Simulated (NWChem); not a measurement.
```csv
,SMILES,formula,geometry optimised at
A,O[SiH],"SiH2O, singlet",PBE-D3(BJ)/def2-SVP
B,[SH][Ca][SH],CaH2S2,PBE0/def2-SVP
C,C[O][Al]([OH])[OH],CH5AlO3,PBE-D3(BJ)/def2-SVP
D,CN[Si@H](F)Cl,CH5ClFNSi,PBE-D3(BJ)/def2-SVP
```

**Question.** Rank by lowest singlet excitation energy, lowest first, as NWChem gives it at PBE/6-31+G*, TDA. Flexible species stand in one conformer each, which need not be the lowest.

**Answer.** B (2.90 eV), A (3.33 eV), C (4.94 eV), D (5.53 eV)
